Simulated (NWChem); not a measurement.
System: AlNH6O; SMILES of its parts N.[OH][AlH2]

NWChem input:

```
start job
memory heap 200 mb stack 900 mb global 1100 mb
geometry units angstroms noautosym nocenter noautoz
  Al    -0.704090     0.288580    -0.059466
  H     -1.696609     0.163725     1.209335
  H     -1.333210     0.332955    -1.547010
  O      0.848951     1.092048     0.194612
  H      0.939160     2.053869     0.265460
  N      0.305830    -1.511381    -0.036814
  H      0.283907    -2.045745    -0.915329
  H      0.066269    -2.147094     0.735384
  H      1.268769    -1.164786     0.111421
end
basis spherical
  * library 6-31g*
end
dft
  xc hfexch
  iterations 150
  mulliken
end
task dft energy
esp
  recalculate
  probe 0.07
  range 0.3
  factor 1.0
  spacing 0.02
end
task esp
```

Excerpt of the output:

```
             Northwest Computational Chemistry Package (NWChem) 7.3.0
             --------------------------------------------------------

                             Geometry "geometry" -> ""
                             -------------------------

 Output coordinates in angstroms (scale by  1.889725989 to convert to a.u.)

  No.       Tag          Charge          X              Y              Z
 ---- ---------------- ---------- -------------- -------------- --------------
    1 Al                  13.0000    -0.70409000     0.28858000    -0.05946600
    2 H                    1.0000    -1.69660900     0.16372500     1.20933500
    3 H                    1.0000    -1.33321000     0.33295500    -1.54701000
    4 O                    8.0000     0.84895100     1.09204800     0.19461200
    5 H                    1.0000     0.93916000     2.05386900     0.26546000
    6 N                    7.0000     0.30583000    -1.51138100    -0.03681400
    7 H                    1.0000     0.28390700    -2.04574500    -0.91532900
    8 H                    1.0000     0.06626900    -2.14709400     0.73538400
    9 H                    1.0000     1.26876900    -1.16478600     0.11142100

 Effective nuclear repulsion energy (a.u.)     113.6966787966

  xc_inp: hfexch multiplicative factor not found.

                                 NWChem DFT Module
                                 -----------------

 Summary of "ao basis" -> "ao basis" (spherical)
 ------------------------------------------------------------------------------
       Tag                 Description            Shells   Functions and Types
 ---------------- ------------------------------  ------  ---------------------
 Al                          6-31g*                  8       18   4s3p1d
 H                           6-31g*                  2        2   2s
 O                           6-31g*                  6       14   3s2p1d
 N                           6-31g*                  6       14   3s2p1d

            General Information
            -------------------
          SCF calculation type: DFT
          Wavefunction type:  closed shell.
          No. of atoms     :     9
          No. of electrons :    34
           Alpha electrons :    17
            Beta electrons :    17
          Charge           :     0
          Spin multiplicity:     1
          Use of symmetry is: off; symmetry adaption is: off
          Maximum number of iterations: 150
          AO basis - number of functions:    58
                     number of shells:    32
          Convergence on energy requested:  1.00D-06
          Convergence on density requested:  1.00D-05
          Convergence on gradient requested:  5.00D-04

              XC Information
              --------------
                     Hartree-Fock (Exact) Exchange  1.000

      Superposition of Atomic Density Guess
      -------------------------------------

 Sum of atomic energies:        -373.89613641

      Non-variational initial energy
      ------------------------------

 Total energy =    -374.773458
 1-e energy   =    -741.847832
 2-e energy   =     253.377695
 HOMO         =      -0.343499
 LUMO         =       0.035671

     ---------------------------------------------
      Total Density - Mulliken Population Analysis
     ---------------------------------------------

    Atom       Charge   Shell Charges
 -----------   ------   -------------------------------------------------------
    1 Al  13    12.23   2.00  2.00  5.97  0.78  0.87  0.25  0.20  0.16
    2 H    1     1.20   0.48  0.72
    3 H    1     1.20   0.48  0.72
    4 O    8     9.20   2.00  0.94  3.21  0.92  2.12  0.01
    5 H    1     0.45   0.35  0.10
    6 N    7     8.09   2.00  0.80  2.54  0.86  1.87  0.02
    7 H    1     0.54   0.40  0.15
    8 H    1     0.54   0.40  0.15
    9 H    1     0.55   0.40  0.15

[...]

                     NWChem Electrostatic Potential Fit Module
                     -----------------------------------------

 Atom parameters

 Number of atoms is                                    9
 Number of basis functions is                         58

 Grid parameters

 Maximum number of grid points is                  39641
 Number of grid points is                          39640
 Grid range                                     0.300000 nm
 Grid spacing                                   0.020000 nm
 Probe radius                                   0.070000 nm
 Atom radius factor                             1.000000

 Atomic radii

    1    0.100000
    7    0.140000
    8    0.136000
   13    0.195000
 FASTESP  F
  using M.O. file = ./job.movecs

    Atom              Coordinates                           Charge

                                                  ESP

    1 Al   -0.070409    0.028858   -0.005947    0.886430
    2 H    -0.169661    0.016373    0.120934   -0.352026
    3 H    -0.133321    0.033296   -0.154701   -0.351704
    4 O     0.084895    0.109205    0.019461   -0.923246
    5 H     0.093916    0.205387    0.026546    0.431042
    6 N     0.030583   -0.151138   -0.003681   -0.540358
    7 H     0.028391   -0.204575   -0.091533    0.265661
    8 H     0.006627   -0.214709    0.073538    0.266067
    9 H     0.126877   -0.116479    0.011142    0.318133
                                            ------------
                                                0.000000

 Dipole moment                                  1.535748

 Quadrupole moment Qxx                        -11.982150
                   Qyy                         23.529910
                   Qzz                        -11.547760

 RMS deviation kJ/mol                           0.066892

 RRMS %                                        17.449344
```

Level: Hartree-Fock/6-31G* (spherical d). The geometry was optimised at PBE-D3(BJ)/def2-SVP.
